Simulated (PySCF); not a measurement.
Gas-phase reaction: 2 BrF + C2F5 → 2 CF3Br + F

Energies from PySCF, thermal terms from the rigid-rotor harmonic-oscillator model, ideal gas at 1 bar. † marks an energy on the PBE0/def2-TZVP geometry and frequencies; other levels use their own. 6-31G* has spherical d functions here. Open shells (unrestricted): C2F5 (multiplicity 2), F (multiplicity 2, electronic degeneracy 6); the rest are closed-shell singlets. Spin-orbit splitting is ignored; it lowers the true energy and changes the entropy of F. B3LYP is the form with VWN-RPA correlation. Br: all electrons, no relativistic terms. C2F5: computed as isolated molecules; such fragments, hydroxides, amides, oligomers or adducts are transient or little studied in the gas. The harmonic model lacks anharmonicity and excited electronic states, which grow with temperature; levels with a mode under 35 cm⁻¹ are left out. Internal rotation in C2F5 is treated as a harmonic vibration of one conformer, which makes the entropy rough.

ΔH° and ΔS° at 298 K: B3LYP/6-31G* -213 kJ, -44 J/K; B3LYP/def2-TZVP† -184 kJ, -42 J/K; BLYP/def2-TZVP† -146 kJ, -42 J/K.

Q: With the heat capacities included, give log10 K (1 bar) at 600, 800, 1200, 1800, 2000 K from B3LYP/6-31G*, B3LYP/def2-TZVP†, BLYP/def2-TZVP†.

A: 
```json
[
 {"T (K)": "600", "B3LYP/6-31G*": "16.2", "B3LYP/def2-TZVP†": "13.8", "BLYP/def2-TZVP†": "10.6"},
 {"T (K)": "800", "B3LYP/6-31G*": "11.6", "B3LYP/def2-TZVP†": "9.8", "BLYP/def2-TZVP†": "7.4"},
 {"T (K)": "1200", "B3LYP/6-31G*": "7.0", "B3LYP/def2-TZVP†": "5.9", "BLYP/def2-TZVP†": "4.3"},
 {"T (K)": "1800", "B3LYP/6-31G*": "4.0", "B3LYP/def2-TZVP†": "3.3", "BLYP/def2-TZVP†": "2.2"},
 {"T (K)": "2000", "B3LYP/6-31G*": "3.4", "B3LYP/def2-TZVP†": "2.8", "BLYP/def2-TZVP†": "1.8"}
]
```
